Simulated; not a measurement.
Values are calculated unless marked as measured or tabulated.
Neutral darmstadtium inside a hard spherical wall (all orbitals vanish at R), configuration held at [Rn] 5f14 6d9 7s1 and not refilled when levels cross. Level of theory: scalar-relativistic Kohn-Sham, PBE, spin-unpolarised, spherical densities, finite nucleus; Fermi nuclear charge, rms radius 6.05 fm (estimated from 0.836 A^(1/3) + 0.57 fm) (a radial shooting solver on a logarithmic mesh with Libxc functionals). Eigenvalues in eV, with the zero of energy where the potential of the charges vanishes at infinity; a dash marks a level that is unbound or too diffuse for the functional's potential to be trusted. A positive occupied level is held by the wall or, in an anion where self-interaction has pushed it up, behind a barrier. The pressure on the wall is -dE/dV.

\begin{tabular}{lrrrrrrrrr}
R (bohr) & E (hartree) & kinetic (hartree) & e(5f) & e(6p) & e(7s) & e(6d) & e(7p, empty) & e(7d, empty) & pressure (GPa) \\ \hline
free & -44674.2960 & 58205.138 & -55.705 & -52.685 & -7.965 & -5.708 & - & - & 0 \\
12 & -44674.2960 & 58205.138 & -55.704 & -52.684 & -7.964 & -5.707 & -0.808 & 2.137 & 0.000112 \\
10 & -44674.2959 & 58205.139 & -55.697 & -52.677 & -7.958 & -5.700 & -0.696 & 3.040 & 0.00259 \\
3.5 & -44673.3109 & 58210.101 & -44.306 & -42.366 & 4.321 & 4.287 & 22.598 & 49.824 & 317 \\
3 & -44671.9200 & 58216.199 & -35.989 & -35.236 & 16.500 & 12.464 & 42.165 & 79.135 & 1140 \\
2.5 & -44667.9485 & 58233.038 & -20.329 & -21.695 & 45.208 & 29.793 & 84.886 & 136.82 & 5000 \\
2 & -44654.2509 & 58288.984 & 13.078 & 10.560 & 123.82 & 73.546 & 190.57 & 266.99 & 29500 \\
\end{tabular}

Run times: 7 timed runs behind this took 0.17 to 0.2 s of wall time each (median 0.17 s), on one thread of Arm Neoverse V2. The hosts were shared with other jobs.
